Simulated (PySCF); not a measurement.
**Polarisability and C₆ of At (astatine, neutral)**

[Xe] 4f14 5d10 6s2 6p5, 2P determinant. All numbers are calculated (PySCF 2.14, scalar relativity by spin-free X2C-1e, in aug-cc-pwCVTZ-DK3 (11s10p8d5f1g, 125 functions)). Coupled (time-dependent) response in atomic units; α is the mean over directions.

| method | mean α (bohr³) | α xx, yy, zz | C₆ (like pair) | S(−4) |
| --- | --- | --- | --- | --- |
| UHF | 37.99 | 34.31, 39.83, 39.83 | 468.1 | 272.4 |

S(−4) is the Cauchy moment in α(ω) = α(0) + S(−4) ω² + …

Reference α: 42 ± 4 bohr³ (recommended; Schwerdtfeger and Nagle, table of static dipole polarizabilities (2023 update)). Published C₆: 351.0 (Gould and Bucko (2016)).

Spin-orbit coupling is absent.

α(iu) at UHF:

```json
{"u (hartree)": "0", "α(iu) (bohr³)": "37.99"}
{"u (hartree)": "0.0500", "α(iu) (bohr³)": "37.33"}
{"u (hartree)": "0.100", "α(iu) (bohr³)": "35.50"}
{"u (hartree)": "0.200", "α(iu) (bohr³)": "30.03"}
{"u (hartree)": "0.300", "α(iu) (bohr³)": "24.36"}
{"u (hartree)": "0.500", "α(iu) (bohr³)": "15.99"}
{"u (hartree)": "0.750", "α(iu) (bohr³)": "10.23"}
{"u (hartree)": "1.00", "α(iu) (bohr³)": "7.162"}
{"u (hartree)": "1.50", "α(iu) (bohr³)": "4.226"}
{"u (hartree)": "2.00", "α(iu) (bohr³)": "2.882"}
{"u (hartree)": "3.00", "α(iu) (bohr³)": "1.647"}
{"u (hartree)": "5.00", "α(iu) (bohr³)": "0.7614"}
```

The components differ because the open shell of this determinant is not spherical; for a pure term their mean is the scalar polarisability.

Spin-orbit coupling, absent here, splits the open shell strongly.
